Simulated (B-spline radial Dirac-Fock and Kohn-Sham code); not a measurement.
Calculated with an atomic code on a B-spline grid, using multi-electron Dirac-Fock with separately optimised hole states, Breit and Lamb-shift corrections added in first order. Free neutral atoms.

Task: Order these X-ray lines by photon energy, lowest first.
A. Sb Lβ6
B. Pu Mζ2
C. Th Mβ
D. In Lβ4
E. Ta Mα2
F. Hg Mα2

Result: E (1710.3 eV), F (2194.1 eV), B (2581.8 eV), C (3148.2 eV), D (3538.8 eV), A (3971.5 eV).
